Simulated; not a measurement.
Bonds to the group Y in Y-Ge(OH)3. Gas-phase values, no solvent. Each species was relaxed from one start; no search for lower structures was made at this level. Strings in code marks are SMILES.

Computed with B3LYP-D3(BJ)/def2-TZVP // B3LYP-D3(BJ)/def2-SVP run with an electronic-structure code. B3LYP has the VWN-RPA correlation part, as in Gaussian.

```
species                                                         HOMO–LUMO gap (eV)  vertical ionisation energy (Delta-SCF) (eV)  LUMO (eV)
--------------------------------------------------------------  ------------------  -------------------------------------------  ---------
group removed as a radical (`[OH][Ge]([OH])[OH]`)                                –                                            –          –
Y = methyl (`[CH3][Ge]([OH])([OH])[OH]`)                                      8.06                                            …      -0.19
Y = isopropyl                                                                 7.58                                         9.78      -0.19
Y = n-butyl (`CCC[CH2][Ge]([OH])([OH])[OH]`)                                     …                                            …      -0.15
Y = tert-butyl                                                                   …                                            …      -0.22
Y = vinyl (`C=[CH][Ge]([OH])([OH])[OH]`)                                      7.07                                        10.24      -0.98
Y = allyl (`[Ge]([OH])([OH])([CH2]C=C)[OH]`)                                  6.65                                            …      -0.43
Y = trifluoromethyl (`[OH][Ge]([OH])([OH])[C](F)(F)F`)                        8.08                                        11.06      -0.75
Y = 2,2,2-trifluoroethyl (`[OH][Ge]([CH2]C(F)(F)F)([OH])[OH]`)                8.40                                        11.01      -0.38
```

### Question
Some entries are withheld; supply them.

### Answer

- Y = methyl (`[CH3][Ge]([OH])([OH])[OH]`), vertical ionisation energy (Delta-SCF) (eV): 10.50
- Y = n-butyl (`CCC[CH2][Ge]([OH])([OH])[OH]`), HOMO–LUMO gap (eV): 7.78
- Y = n-butyl (`CCC[CH2][Ge]([OH])([OH])[OH]`), vertical ionisation energy (Delta-SCF) (eV): 9.85
- Y = tert-butyl, HOMO–LUMO gap (eV): 7.36
- Y = tert-butyl, vertical ionisation energy (Delta-SCF) (eV): 9.52
- Y = allyl (`[Ge]([OH])([OH])([CH2]C=C)[OH]`), vertical ionisation energy (Delta-SCF) (eV): 9.25
